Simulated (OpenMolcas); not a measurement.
**Levels of At5+ by method**

```
Program             : OpenMolcas 26.06
Basis               : ANO-R2 [8s7p5d3f1g]
Scalar Hamiltonian  : X2C, finite nucleus
Active space        : 2 electrons in 4 orbitals (6s 6p)
State averaging     : 2S+1 = 3 even, 3 roots; 2S+1 = 1 even, 7 roots; 2S+1 = 3 odd, 3 roots; 2S+1 = 1 odd, 3 roots
Spin-orbit coupling : RASSI with atomic mean-field integrals over the reference wave functions, term energies averaged over their components
```

Methods on the same reference wave functions:
A. CASSCF
B. SS-CASPT2, IPEA 0.25 Eh, imaginary shift 0.1 Eh (closed shells correlated: 5d)
C. MS-CASPT2, IPEA 0.25 Eh, imaginary shift 0.1 Eh (closed shells correlated: 5d)

Energies in cm-1 above 6s2 1S0.

| Level | A | B | C |
| --- | --- | --- | --- |
| 6s2 1S0 | 0.0 | 0.0 | 0.0 |
| 6s 6p 3P* 0 | 89092 | 95570 | 96130 |
| 6s 6p 3P* 1 | 96712 | 101830 | 102390 |
| 6s 6p 3P* 2 | 124236 | 130720 | 131270 |
| 6s 6p 1P* 1 | 158119 | 150310 | 150860 |
| 6p2 3P0 | 219117 | 220670 | 221190 |
| 6p2 3P1 | 244264 | 247520 | 248080 |
| 6p2 1S0 | 304665 | 300140 | 301280 |

Between B and C the level of the table that moves most is 6p2 1S0, by 1100 cm-1 (lowest in B, highest in C). Moves below CASPT2's spread within the term are not significant.

The lowest spin-free term lies below A's lowest term by 0.407 hartree in B, 0.410 hartree in C.

Over all roots computed the reference weight is 0.89 to 0.95 in B, 0.89 to 0.95 in C; the roots of lowest weight are the least certain, and an intruder state may touch them. The ¹D term of p² mixes with s d, which this space lacks. Spin-orbit splittings of 6p shells tend to come out small when the coupling is added on scalar orbitals. Only configurations of the active space appear. Levels that lie high or do not pair safely by name in every column are left out.

* marks odd parity.

Run times: 3 timed runs behind this needed 2.5 to 16 s of wall time each, on one thread (processor not recorded).
